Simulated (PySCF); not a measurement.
# Bonding in `CO[C@]1(C(C)=O)C[SiH2]1`

C5H10O2Si.
SMILES with atom numbers: `[CH3:1][O:2][C@:3]1([C:4]([CH3:5])=[O:6])[CH2:7][SiH2:8]1` (hydrogens: H9, H10, H11 on C1; H12, H13, H14 on C5; H15, H16 on C7; H17, H18 on Si8)

Cartesian coordinates in Å at the GFN2-xTB level; atoms count from 1:
```
atom  x, y, z in Å
C1     1.271    1.423   -0.953
O2     0.317    0.406   -1.186
C3     0.059   -0.405   -0.077
C4    -0.871    0.041    0.948
C5    -1.708    1.261    0.638
O6    -1.013   -0.599    1.981
C7     1.172   -1.371    0.369
Si8   -0.214   -2.294   -0.473
H9     2.226    1.007   -0.617
H10    0.917    2.140   -0.206
H11    1.415    1.931   -1.905
H12   -2.716    1.117    1.021
H13   -1.730    1.449   -0.432
H14   -1.279    2.125    1.146
H15    1.289   -1.435    1.442
H16    2.112   -1.232   -0.148
H17   -0.037   -2.589   -1.882
H18   -1.217   -2.966    0.322
```

Bond orders from the PBE0/pcSseg-1 density (PySCF). Isolated species at its GFN2-xTB geometry (one conformer only).

(1) Where do the orders between heavy atoms depart from those drawn in the SMILES?

(2) Set the Mayer orders of the bonds beside their lengths.

Answers

(1) The largest departure is 0.232, at Si8–C3 (drawn single, 0.768). Drawn single, order below 0.88: Si8–C3 (0.768).

(2) 
| bond | drawn as | length (Å) | Mayer order |
| --- | --- | --- | --- |
| C1–O2 | single | 1.414 | 0.916 |
| O2–C3 | single | 1.398 | 0.928 |
| C3–C4 | single | 1.454 | 0.952 |
| C4–C5 | single | 1.512 | 1.018 |
| C4–O6 | double | 1.224 | 1.916 |
| C3–C7 | single | 1.540 | 0.888 |
| C7–Si8 | single | 1.867 | 0.972 |
| Si8–C3 | single | 1.950 | 0.768 |
| C1–H9 | single | 1.095 | 0.957 |
| C1–H10 | single | 1.095 | 0.957 |
| C1–H11 | single | 1.088 | 0.976 |
| C5–H12 | single | 1.088 | 0.952 |
| C5–H13 | single | 1.086 | 0.949 |
| C5–H14 | single | 1.090 | 0.932 |
| C7–H15 | single | 1.082 | 0.923 |
| C7–H16 | single | 1.082 | 0.935 |
| Si8–H17 | single | 1.450 | 0.936 |
| Si8–H18 | single | 1.445 | 0.942 |

Bonds between the same two heavy elements. C–O: lowest C1–O2 (0.916, 1.414 Å), highest C4–O6 (1.916, 1.224 Å). C–C: lowest C3–C7 (0.888, 1.540 Å), highest C4–C5 (1.018, 1.512 Å); in 1 of the 3 pairs the longer bond (by over 0.003 Å) has the higher order (by 0.02 or more). C–Si: lowest Si8–C3 (0.768, 1.950 Å), highest C7–Si8 (0.972, 1.867 Å).

Sum the orders of all bonds at each heavy atom with more than one neighbour and set the sums beside the valence in the SMILES.

C1 3.806 (drawn 4), O2 1.844 (drawn 2), C3 3.536 (drawn 4), C4 3.886 (drawn 4), C5 3.851 (drawn 4), C7 3.718 (drawn 4), Si8 3.618 (drawn 4). Orders between atoms that aren't bonded are not in these sums.

For a closed shell the Mayer order of atoms A and B is Σ (PS)μν (PS)νμ over the basis functions μ on A and ν on B, with P the density and S the overlap matrix.

Cost: the PBE0/pcSseg-1 NMR shielding run behind this (18 atoms in its input) needed 1.7 min of wall time on one thread of Intel Xeon at 2.5 GHz, with a peak memory of 0.9 GiB. The host was shared with other jobs.
